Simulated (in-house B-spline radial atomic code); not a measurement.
# KLI/ALDAx excitations of Mc³⁺

Method: KLI/ALDAx. Computed with an all-electron radial atomic-structure program (B-spline basis): linear response of the closed shell [Rn] 5f14 6d10 7s2 with the adiabatic LDA exchange kernel on the exchange-only KLI potential; scalar-relativistic (spin-free one-electron X2C), finite nucleus, no spin-orbit coupling, no double excitations, S, P, D and F terms only; shells from n = 5 respond. Only terms of natural parity with L up to 3 were computed.

The configuration is carried over from the isoelectronic series.

Spin-orbit coupling is strong here, so these LS terms don't match observed levels.

Command:
```bash
python run_td.py task.json out
```
Settings (radii: box in bohr, nucleus in fm):
```
Z                        115
electrons                112
configuration            [Rn] 5f14 6d10 7s2
hamiltonian              x2c
method                   kli
box_radius               23.08
rms_radius               6.10357
intervals                103
```

Time taken, with all properties: 6.1 s on 1 thread of Intel(R) Xeon(R) Platinum 8259CL CPU @ 2.50GHz (Skylake/Cascade Lake), on a shared host.

The lowest states, in the order of their Tamm-Dancoff energies; the method's threshold (minus the highest occupied level) is 47.05 eV. Labels give the largest channel, * marks a mixed state, and oscillator strengths are full-response dipole values. Semilocal kernels can invert the small singlet-triplet splittings of Rydberg terms. Energies in eV:

| state | full response | Tamm-Dancoff | oscillator strength |
| --- | --- | --- | --- |
| 7s → 7p 3P | 15.879 | 15.949 | - |
| 7s → 7p 1P | 18.020 | 18.211 | 0.978 |
| 6d → 7p 3P | 20.822 | 20.853 | - |
| 6d → 7p 3F | 20.946 | 20.968 | - |
| 6d → 7p 1F | 21.554 | 21.562 | - |
| 6d → 7p 1P | ? | ? | ? |
| 7s → 8s 3S | ? | ? | - |
| 7s → 8s 1S | 27.341 | 27.363 | - |
| 7s → 7d 3D | 28.658 | 28.668 | - |
| 7s → 7d 1D | 29.027 | 29.030 | - |
| 7s → 6f 3F | 31.16 | 31.18 | - |
| 6d → 8s 3D | 31.50 | 31.51 | - |
| 6d → 8s 1D | 31.70 | 31.71 | - |
| 7s → 8p 3P | 31.82 | 31.83 | - |
| 7s → 6f 1F | 31.89 | 31.90 | - |
| 7s → 8p 1P | 32.10 | 32.13 | 0.000121 |
| 6d → 7d 3S | 33.03 | 33.05 | - |
| 6d → 7d 3D | 33.47 | 33.48 | - |
| 6d → 7d 1D | 33.73 | 33.75 | - |

**Question.** Where does 7s → 8s 3S lie?

**Answer.** At 26.734 eV in full response, 26.742 eV in Tamm-Dancoff.

**Question.** Where does 6d → 7p 1P lie?

**Answer.** At 22.790 eV in full response, 23.051 eV in Tamm-Dancoff, oscillator strength 1.73.

**Question.** How large is the singlet-triplet splitting of 7s → 7p (P terms) in Tamm-Dancoff?

**Answer.** 2.26 eV, from the unrounded values.

**Question.** What polarisabilities and dispersion coefficient does the method give?

**Answer.** Dipole 9.137 bohr³, quadrupole 23.43 bohr⁵, C6 76.16 hartree·bohr⁶ for two such species.
